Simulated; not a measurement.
Reactions of `C[SiH](F)CS`.

Calculated with an electronic-structure code (gas phase, PBE0-D4/def2-TZVP geometries, no zero-point term in ΔE). CBS: MP2 limit from def2 TZ/QZ plus the TZ coupled-cluster correction, frozen cores. This one scheme is used for every species. DFT in def2-TZVPP. No spin–orbit coupling; open shells (•) take unrestricted orbitals. For Mg, Se outer-core shells are correlated without core-valence functions, which leaves a few kJ/mol of doubt a bond. Scalar relativity is left out up to krypton. Each species was taken in one conformer, which may not be the lowest.

```csv
reaction,CCSD(T)/CBS(def2) (kJ/mol)
`C[SiH](F)CS` → `C[SiH2]C(F)S`,241
`C[SiH](F)CS` + `CCN` → `CCNCS` + `C[SiH2]F`,66
`C[SiH](F)CS` + `[SiH3][SeH]` → `SC[SiH2][SeH]` + `C[SiH2]F`,?
`C[SiH](F)CS` + H₂S → `C[SiH](S)CS` + H–F,77
`C[SiH](F)CS` + ethanol → `CCO[SiH](C)F` + CH₃SH,-112
`C[SiH](F)CS` + `[OH][MgH]` → `O[SiH](F)CS` + `[CH3][MgH]`,?
`C[SiH](F)CS` + H₂ → `F[SiH2]CS` + CH₄,-14
`C[SiH](F)CS` → `[CH2][SiH](C)F`• + `[SH]`•,323
`C[SiH](F)CS` → `C[Si](C)(F)S`,?
`C[SiH](F)CS` + HCl → `C[SiH](F)CCl` + H₂S,18
```

(1) Fill in the missing values. (An estimate is asked.)

Largest T1 diagnostic: 0.012, for `C[SiH2]C(F)S`.

Answers

(1) Computed: `C[SiH](F)CS` + `[SiH3][SeH]` → `SC[SiH2][SeH]` + `C[SiH2]F`: +8.5 kJ/mol; `C[SiH](F)CS` + `[OH][MgH]` → `O[SiH](F)CS` + `[CH3][MgH]`: +36.0 kJ/mol; `C[SiH](F)CS` → `C[Si](C)(F)S`: -123.4 kJ/mol.

Wall-clock times of runs on species here (2 to 15 atoms): PBE0-D4/def2-TZVPP single point (24 runs), 0.05 to 5.5 s each on 2 to 4 threads, plus one NVIDIA H100 GPU for one of the runs; PBE0-D4/def2-TZVP vibrational analysis (18 runs), 0.15 s to 3.7 min each on 2 to 4 threads. They ran on various AMD EPYC, Arm Neoverse and Intel Xeon processors (where recorded). Some hosts and some GPUs were shared, and the program was a development build.
